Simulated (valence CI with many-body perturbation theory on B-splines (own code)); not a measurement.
The numbers below are computed, except where a source is named.
Hyperfine factors and g values of Cn XCIX

Method: valence CI with perturbative core correlation (CI+MBPT): four valence electrons over a frozen Dirac-Fock core [Ne], a basis of 11 s, 11 p, 10 d, 8 f, 5 g, 2 h functions for each j, with the one-electron correlation potential Σ1 (screened to all orders), the two-electron term Σ2, the three-electron term Σ3, Breit, model QED; selected single and double excitations, second order for the rest, scaled by the run's own slope (own B-spline code, finite nucleus).

The last digits are not significant, and no measured levels were compared; by estimate large intervals hold to a few tenths of a per cent, small ones and those within an open d or f shell to about a per cent. Among the levels kept, up to 890 cm⁻¹ of a level comes from second order outside the variational space, and about a tenth of that is noise between levels of different J, which matters for small intervals. The start configuration was taken from a lighter ion of the sequence.

A/g_I is the dipole constant over the nuclear g factor μ/I (μ in nuclear magnetons, uniformly magnetised nucleus), B/Q the quadrupole constant per barn. Both hold the static response of the core; the bare values leave it out. Large factors of s and p1/2 electrons are usually good to 5 to 10 %; those of open d and f shells near neutrality can be off by tens of per cent, and small factors of p3/2, d and f electrons come from cancelling terms and can be off by a factor of two or in sign, in half-filled shells by more. B is blank for J = 1/2, where it vanishes, and for nearly pure S terms. Energies count from the lowest level. Levels with J = 0 are left out.

Levels are named by their leading jj configuration (3d3/2^4 stands for four electrons in 3d with j = 3/2), which in mixed levels can hold well under half, so a name can repeat and another be missing. Letters in brackets count levels of one name in rising energy.

| Level | E (eV) | g | A/g_I (MHz) | A/g_I bare | B/Q (MHz/b) | B/Q bare |
| --- | --- | --- | --- | --- | --- | --- |
| (3s^2 3p1/2 3p3/2) J=1 | 2982.7 | 1.471 | -6230000 | -6140000 | 1110000 | 1100000 |
| (3s^2 3p1/2 3p3/2) J=2 | 2995.4 | 1.129 | 8120000 | 8010000 | 2160000 | 2140000 |
| (3s 3p1/2^2 3p3/2) J=2 | 3313.4 | 1.451 | 1.73e+07 | 1.70e+07 | 2120000 | 2100000 |
| (3s 3p1/2^2 3p3/2) J=1 | 3348.8 | 1.028 | -1.31e+07 | -1.28e+07 | 901000 | 895000 |
| (3s^2 3p1/2 3d3/2) J=2 | 3355.5 | 0.745 | 8050000 | 7970000 | 491000 | 498000 |
| (3s^2 3p1/2 3d3/2) J=1 | 3450.4 | 0.902 | -9420000 | -9240000 | 482000 | 482000 |
| (3s 3p1/2^2 3d3/2) J=1 | 3695.8 | 0.459 | -1.62e+07 | -1.59e+07 | 205000 | 209000 |
| (3s 3p1/2^2 3d3/2) J=2 | 3709.8 | 1.072 | 1.72e+07 | 1.70e+07 | 406000 | 414000 |
| (3s^2 3p1/2 3d5/2) J=2 | 3935.7 | 1.261 | -4630000 | -4550000 | 313000 | 313000 |
| (3s^2 3p1/2 3d5/2) J=3 | 3940.8 | 1.077 | 5090000 | 5030000 | 357000 | 357000 |
| (3s 3p1/2^2 3d5/2) J=3 | 4267.8 | 1.304 | 1.14e+07 | 1.12e+07 | 348000 | 348000 |
| (3s 3p1/2^2 3d5/2) J=2 | 4294.6 | 1.029 | -1.10e+07 | -1.08e+07 | 285000 | 286000 |
| (3s^2 3p3/2^2) J=2 | 5996.8 | 1.298 | 971000 | 960000 | 53600 | 53100 |
| (3s 3p1/2 3p3/2^2) J=2 [a] | 6275.0 | 1.489 | 8330000 | 8190000 | 141000 | 140000 |
| (3s 3p1/2 3p3/2^2) J=3 | 6309.0 | 1.284 | 1.61e+07 | 1.59e+07 | 107000 | 107000 |
| (3s 3p1/2 3p3/2^2) J=2 [b] | 6341.8 | 1.101 | 3020000 | 2980000 | -10900 | -10500 |
| (3s 3p1/2 3p3/2^2) J=1 [a] | 6348.0 | 1.216 | 7950000 | 7830000 | -1360000 | -1340000 |
| (3s 3p1/2 3p3/2^2) J=1 [b] | 6374.9 | 1.296 | 1.67e+07 | 1.64e+07 | 1310000 | 1290000 |
| (3s^2 3p3/2 3d3/2) J=3 | 6407.5 | 1.047 | 1410000 | 1410000 | 2520000 | 2510000 |
| (3s^2 3p3/2 3d3/2) J=1 | 6429.7 | 1.119 | 1730000 | 1710000 | -1160000 | -1150000 |
| (3s^2 3p3/2 3d3/2) J=2 | 6432.3 | 1.033 | -744000 | -709000 | -85800 | -85000 |
| (3s 3p1/2 3p3/2 3d3/2) J=2 [a] | 6629.8 | 1.062 | 3220000 | 3190000 | -136000 | -135000 |
| (3s 3p1/2 3p3/2 3d3/2) J=1 [a] | 6641.3 | 1.063 | 5110000 | 5040000 | -997000 | -992000 |
| (3s 3p1/2 3p3/2 3d3/2) J=3 [a] | 6651.0 | 1.084 | 9990000 | 9850000 | 992000 | 988000 |
| (3s 3p1/2 3p3/2 3d3/2) J=4 | 6680.7 | 1.104 | 1.27e+07 | 1.25e+07 | 2480000 | 2470000 |
| (3p1/2^2 3p3/2^2) J=2 | 6683.8 | 1.246 | 9260000 | 9120000 | -114000 | -116000 |
| (3s 3p1/2 3p3/2 3d3/2) J=2 [b] | 6701.9 | 0.894 | 9120000 | 9000000 | -804000 | -794000 |
| (3s 3p1/2 3p3/2 3d3/2) J=3 [b] | 6720.1 | 1.036 | 6520000 | 6430000 | 1450000 | 1450000 |
| (3s 3p1/2 3p3/2 3d3/2) J=1 [b] | 6730.4 | 1.019 | 2.46e+07 | 2.42e+07 | 589000 | 587000 |
| (3s 3p1/2 3p3/2 3d3/2) J=3 [c] | 6733.2 | 1.097 | 5590000 | 5510000 | 2160000 | 2150000 |
| (3s 3p1/2 3p3/2 3d3/2) J=1 [c] | 6735.6 | 1.328 | 2.54e+07 | 2.50e+07 | 639000 | 634000 |
| (3s 3p1/2 3p3/2 3d3/2) J=2 [c] | 6745.4 | 1.211 | 1980000 | 1960000 | 1290000 | 1270000 |
| (3s 3p1/2 3p3/2 3d3/2) J=2 [d] | 6780.1 | 0.985 | -1660000 | -1610000 | 166000 | 170000 |
| (3s 3p1/2 3p3/2 3d3/2) J=1 [d] | 6788.5 | 0.996 | -4470000 | -4370000 | -845000 | -840000 |

Cost: the run behind this took 2.2 min on one thread of Arm Neoverse V2. The host was shared with other jobs, which can slow a run.
